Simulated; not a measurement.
Reactions of `NC(=O)[SiH3]`.

Computed with an electronic-structure code on PBE0-D4/def2-TZVP structures; ΔE is electronic, products minus reactants. CBS: MP2 limit from def2 TZ/QZ plus the TZ coupled-cluster correction, frozen cores. This one scheme is used for every species. DFT in def2-TZVPP. def2 core potentials past Kr. For In, Sb outer-core shells are correlated without core-valence functions, which leaves a few kJ/mol of doubt a bond. One conformer a species, not always the lowest.

```
                                                                reaction  PBE-D4 (kJ/mol)  CCSD(T)/CBS(def2) (kJ/mol)
               `NC(=O)[SiH3]` + `O[SiH2]F` → `O=C([SiH3])O[SiH2]F` + NH₃               25                          15
                                           `NC(=O)[SiH3]` → `N=C[SiH2]O`              -29                         -65
`NC(=O)[SiH3]` + `[OH][In]([F])[SH]` → `[F][In]([SH])[O][SiH3]` + `NC=O`              -95                        -118
 `NC(=O)[SiH3]` + `C[CH2][SbH][OH]` → `[OH][SbH][CH2][SiH3]` + `CC(N)=O`              -49                         -55
                                           `NC(=O)[SiH3]` → `N[SiH2]C=O`               14                         -10
           `NC(=O)[SiH3]` + `C[SiH](O)P` → `O[SiH]([SiH3])P` + `CC(N)=O`                1                           8
                                           `NC(=O)[SiH3]` → `O[SiH]1CN1`              -36                         -66
```

Largest T1 diagnostic: 0.016, for `NC(=O)[SiH3]`.

Wall-clock times of runs on species here (4 to 11 atoms): PBE-D4/def2-TZVPP single point (15 runs), 0.35 to 4.4 s each; PBE0-D4/def2-TZVP vibrational analysis (10 runs), 7 s to 4.4 min each. They ran on 2 to 4 threads of various AMD EPYC and Arm Neoverse processors (where recorded). Some hosts were shared, so the times are rough. The program was a development build.
